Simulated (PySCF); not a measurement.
Order these species by their calculated properties.

All species are isolated and taken at one optimised geometry, non-relativistic unless stated; the electronic structure was computed with PySCF and density fitting.

The conformers computed, where there is a choice (atom-mapped SMILES and torsion angles):
- `[CH3:1][c:2]1[cH:3][n:4][n:5][n:6][c:7]1[CH:8]=[O:9]`: N6–C7–C8–O9 180°
- `[N:1]#[C:2][C@H:3]1[CH2:4][Si@H:5]([PH2:6])[CH2:7]1`: H–P6–Si5–C4 -177°, H–P6–Si5–C4 90°
- `[CH3:1][C:2](=[O:3])[c:4]1[cH:5][n:6][n:7][cH:8][n:9]1`: C1–C2–C4–C5 -165°
- `[CH:1]#[C:2][CH2:3][NH:4][SiH2:5][Si:6]([F:7])([F:8])[F:9]`: C2–C3–N4–Si5 86°, C3–N4–Si5–Si6 177°, N4–Si5–Si6–F7 21°
- `[CH3:1][CH2:2][O:3][C@H:4]([C:5]#[N:6])[CH2:7][CH3:8]`: C1–C2–O3–C4 -179°, C2–O3–C4–C5 -66°, O3–C4–C7–C8 -174°
- `[CH:1]#[C:2][P:3]([CH3:4])[CH2:5][PH2:6]`: C2–P3–C5–P6 77°, H–P6–C5–P3 -47°, H–P6–C5–P3 45°

The conformers of `C#C[C@@]12C=C[C@H]3[C@@H]1[C@H]32` aren't listed.

(1) Rank by lowest triplet excitation (Tamm–Dancoff), lowest first (TDA CAM-B3LYP/def2-SVPD at GFN2-xTB geometries).
A. `[C@H]1(C#N)C[Si@H](P)C1`
B. `n1ncc(c(C=O)n1)C`
C. `n1(C)c([SiH3])pcc1`
D. `n1ncc(nc1)C(C)=O`

(2) Rank by static isotropic polarisability, highest first (CAM-B3LYP/def2-SVPD at GFN2-xTB geometries).
A. `[SiH3][SiH2]Cl`
B. `[C@H]1(C#N)C[Si@H](P)C1`
C. `CN1C=CP=C1[SiH3]`
D. `C#C[C@@]12C=C[C@H]3[C@@H]1[C@H]32`
E. `Cc1cnnnc1C=O`

(3) By how much do the two ends of that ranking differ?

(4) Rank by HOMO energy, lowest first (CAM-B3LYP/def2-SVPD at GFN2-xTB geometries).
A. `[C@@H]12[C@@H]3C=C[C@]2([C@@H]31)C#C`
B. `N#C[C@H]1C[Si@H](P)C1`
C. `Cc1c(nnnc1)C=O`
D. `[SiH3][SiH2]Cl`
E. `CN1C=CP=C1[SiH3]`
F. `CC(c1cnncn1)=O`

(5) By how much do the two ends of that ranking differ?

(6) Rank by HOMO–LUMO gap, lowest first (CAM-B3LYP/def2-SVPD at GFN2-xTB geometries).
A. `c1nnnc(C=O)c1C`
B. `C#C[C@@]12C=C[C@H]3[C@@H]1[C@H]32`
C. `CC(=O)c1cnncn1`
D. `CN1C=CP=C1[SiH3]`
E. `[SiH3][SiH2]Cl`
F. `N#C[C@H]1C[Si@H](P)C1`

(7) Rank by electronic spatial extent ⟨r²⟩ about the centre of nuclear charge, highest first (CAM-B3LYP/def2-SVPD at GFN2-xTB geometries).
A. `CC1=C(C=O)N=NN=C1`
B. `[SiH3][SiH2]Cl`
C. `CC(=O)C1=NC=NN=C1`
D. `Cn1ccpc1[SiH3]`
E. `N#C[C@H]1C[Si@H](P)C1`

(8) Rank by smallest rotational constant, highest first (GFN2-xTB).
A. `C#CCN[SiH2][Si](F)(F)F`
B. `C#CP(C)CP`
C. `CCO[C@H](C#N)CC`
D. `N#C[C@H]1C[Si@H](P)C1`

Answers

(1) D (2.20 eV), B (2.64 eV), C (3.41 eV), A (5.77 eV).

(2) C (104.2 au), B (100.3 au), D (80.4 au), E (78.8 au), A (70.2 au).

(3) By 34.0 au, between `Cn1ccpc1[SiH3]` and `[SiH3][SiH2]Cl`.

(4) D (-9.71 eV), B (-9.21 eV), C (-8.83 eV), F (-8.60 eV), A (-7.83 eV), E (-7.52 eV).

(5) By 2.19 eV, between `Cn1ccpc1[SiH3]` and `[SiH3][SiH2]Cl`.

(6) C (6.66 eV), A (6.84 eV), D (8.04 eV), B (8.95 eV), F (9.79 eV), E (10.12 eV).

(7) E (1395 bohr²), C (1118 bohr²), D (1105 bohr²), A (1060 bohr²), B (615 bohr²).

(8) B (1.158 GHz), C (0.933 GHz), D (0.814 GHz), A (0.475 GHz).

Timing: 9 timed runs behind this (inputs of 8 to 19 atoms) needed 6.5 s to 1.7 min of wall time each (median 50 s), on one thread of various Arm Neoverse and Intel Xeon processors (where recorded). Some hosts were shared, so the times are rough.
